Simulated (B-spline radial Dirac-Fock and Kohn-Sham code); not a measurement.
X-ray scattering factor of Dy

System: atomic dysprosium in the configuration [Xe] 4f10 6s1 6p1 (not the ground configuration).

The run's input, task.json:

```json
{"items": [{
  "Z": 66,
  "q": 0,
  "cfg": [[1, 0, 2], [2, 0, 2], [2, 1, 6], [3, 0, 2], [3, 1, 6], [3, 2, 10], [4, 0, 2], [4, 1, 6], [4, 2, 10], [4, 3, 10], [5, 0, 2], [5, 1, 6], [6, 0, 1], [6, 1, 1]],
  "A": 164,
  "rrms": 5.2218,
  "do": ["scatter"],
  "s": [0.0, 0.09, 0.11, 0.14, 0.17, 0.21, 0.26, 0.32, 0.4, 0.49, 0.6, 0.74, 0.92, 1.13, 1.39, 1.72, 2.12, 2.61, 3.22, 3.97, 4.89, 6.03, 7.43],
  "pz": [0, 0.1, 0.2, 0.3, 0.4, 0.5, 0.6, 0.8, 1.0, 1.2, 1.4, 1.6, 1.8, 2.0, 2.5, 3.0, 4.0, 5.0, 7.0, 10.0, 15.0, 20.0, 30.0, 40.0, 60.0, 100.0],
  "hv_scatter": [1000, 2000, 5000, 8047.8, 10000, 30000, 50000, 100000]
}]}
```

Launch: `python xray_run.py task.json out`

The computed values come from a B-spline atomic structure program: Dirac-Fock densities. f₀ is the Fourier transform of the spherical electron density, S the Waller-Hartree incoherent function, and s = sin θ/λ. The electron scattering factor follows from the Mott-Bethe formula f_e = 0.023934 Å⁻¹·(Z − f₀)/s².

```
s (Å⁻¹)      f₀       S  f_e (Å)
      0  66.000   0.000        –
   0.09  62.160   4.117   11.347
   0.11  60.952   5.166    9.985
   0.14  59.087   6.758    8.442
   0.17  57.134   8.357    7.343
   0.21  54.410  10.428    6.290
   0.26  50.941  12.855    5.332
   0.32  46.936  15.555    4.456
    0.4  42.153  18.826    3.567
   0.49  37.590  22.014    2.832
    0.6  32.947  25.335    2.197
   0.74  28.121  29.018    1.656
   0.92  23.365  33.174    1.206
   1.13  19.562  37.412    0.870
   1.39  16.611  41.843    0.612
   1.72  14.049  46.095    0.420
   2.12  11.356  49.675    0.291
   2.61   8.560  52.784    0.202
   3.22   6.335  55.613    0.138
   3.97   5.031  58.121    0.093
   4.89   4.153  60.269    0.062
   6.03   3.212  62.025    0.041
   7.43   2.285  63.309    0.028
```

f₀ starts at the number of electrons, 66, and has fallen to half at s ≈ 0.60 Å⁻¹. The sum of ⟨r²⟩ over the electrons is 99.40 bohr². It fixes the forward electron scattering factor, f_e(0) = (a₀/3)Σ⟨r²⟩ = 17.533 Å.
